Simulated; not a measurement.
Kinetic energies: the exact non-interacting value of the Kohn-Sham orbitals and orbital-free approximations, as 100 (|E| - |E exact|)/|E exact|, negative where the magnitude is too small. Species: H 1s1; Cm+ [Rn] 5f7 7s2. All-electron calculation, non-relativistic Kohn-Sham, exchange-only PBE, spin-polarised, spherical densities, point nucleus. Program: a radial shooting solver on a logarithmic mesh with Libxc functionals. Every spin shell is full or empty, so the densities are truly spherical. Functionals are evaluated on that one density, not self-consistently.

[
 {"functional": "exact (hartree)", "H": "0.494320", "Cm+": "28390.9"},
 {"functional": "Thomas-Fermi", "H": "-9.27", "Cm+": "-4.34"},
 {"functional": "von Weizsacker", "H": "0.00", "Cm+": "-66.71"},
 {"functional": "TF + vW", "H": "+90.73", "Cm+": "+28.96"},
 {"functional": "TF + vW/9", "H": "+1.84", "Cm+": "-0.64"},
 {"functional": "TF + vW/5", "H": "+10.73", "Cm+": "+2.32"},
 {"functional": "LC94", "H": "+1.42", "Cm+": "+0.04"},
 {"functional": "APBEK", "H": "+1.31", "Cm+": "+0.06"},
 {"functional": "revAPBEK", "H": "+2.20", "Cm+": "+0.18"},
 {"functional": "Perdew 92", "H": "+1.86", "Cm+": "-0.63"},
 {"functional": "Thakkar", "H": "+1.67", "Cm+": "-0.81"},
 {"functional": "Pearson", "H": "-3.14", "Cm+": "-0.77"},
 {"functional": "LKT", "H": "+61.30", "Cm+": "+14.87"},
 {"functional": "PG1", "H": "+53.83", "Cm+": "+11.57"},
 {"functional": "DePristo-Kress", "H": "+1.68", "Cm+": "-0.19"},
 {"functional": "Ernzerhof", "H": "+5.39", "Cm+": "-0.45"}
]

Of two timed runs behind this, the shorter took 0.09 s of wall time and the longer 0.48 s, on one thread (processor not recorded).
